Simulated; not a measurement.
Reactions of F2H5NSi2, SMILES `N[SiH](F)[SiH2]F`.

Program: an electronic-structure code. Geometries: PBE0-D4/def2-TZVP. ΔE: electronic, gas phase. CBS: MP2 limit from def2 TZ/QZ plus the TZ coupled-cluster correction, frozen cores. This one scheme is used for every species. Functionals use def2-TZVPP. B3LYP here is the variant with VWN-RPA as its local correlation; programs differ in this. For Br, Ge outer-core shells are correlated without core-valence functions, which leaves a few kJ/mol of doubt a bond. Scalar relativity is left out up to krypton. Each species was taken in one conformer, which may not be the lowest.

```
                                                                        reaction  B2PLYP (kJ/mol)  B3LYP-D4 (kJ/mol)  PBE0-D4 (kJ/mol)  ωB97M-V (kJ/mol)  CCSD(T)/CBS(def2) (kJ/mol)
                            `N[SiH](F)[SiH2]F` + `SS` → `F[SiH2]SS` + `N[SiH2]F`              -83                -77               -77               -87                         -85
                     `N[SiH](F)[SiH2]F` + `N=CO` → `N[SiH](F)/N=C/O` + `F[SiH3]`              -91                -85               -75               -91                         -88
                          `N[SiH](F)[SiH2]F` + CH₃OH → `CO[SiH](N)F` + `F[SiH3]`             -140               -132              -118              -139                        -136
                  `N[SiH](F)[SiH2]F` + `BC(=C)S` → `BC(=C)S[SiH2]F` + `N[SiH2]F`              -79                -75               -73               -84                         -82
                            `N[SiH](F)[SiH2]F` + HBr → `F[SiH2][SiH](F)Br` + NH₃              -27                -28               -33               -27                         -31
                    `N[SiH](F)[SiH2]F` + `OC(O)F` → `OC(F)O[SiH2]F` + `N[SiH2]F`             -135               -127              -113              -134                        -132
                             `N[SiH](F)[SiH2]F` + H₂O → `N[SiH](O)F` + `F[SiH3]`             -141               -130              -119              -138                        -134
                       `N[SiH](F)[SiH2]F` + SiH₄ → `N[SiH](F)[SiH2][SiH3]` + H–F              122                114                92               116                         108
           `N[SiH](F)[SiH2]F` + `C#C[SiH2]S` → `F[SiH2][SiH](F)S` + `C#C[SiH2]N`                6                  5                 4                 5                           6
`N[SiH](F)[SiH2]F` + `[NH2][GeH2][NH2]` → `[NH2][GeH2][NH][SiH](N)F` + `F[SiH3]`             -110               -108               -98              -114                        -113
```

Largest T1 diagnostic: 0.014, for `N=CO`.

Wall times of runs on species here (2 to 14 atoms): PBE0-D4/def2-TZVPP single point (26 runs), 0.15 to 4.2 s each on 2 to 4 threads, plus one NVIDIA H100 GPU for one of the runs; B97M-V/def2-TZVPP single point (20 runs), 0.45 to 12 s each on 2 to 4 threads; PBE0-D4/def2-TZVP relaxation (26 runs), 0.76 to 80 s each on 2 to 4 threads, plus one NVIDIA H100 GPU for one of the runs; PBE0-D4/def2-TZVP vibrational analysis (20 runs), 0.8 s to 2.8 min each on 2 to 4 threads. They ran on various AMD EPYC, Arm Neoverse and Intel Xeon processors (where recorded). Some hosts and some GPUs were shared with other jobs. The program was a development build.
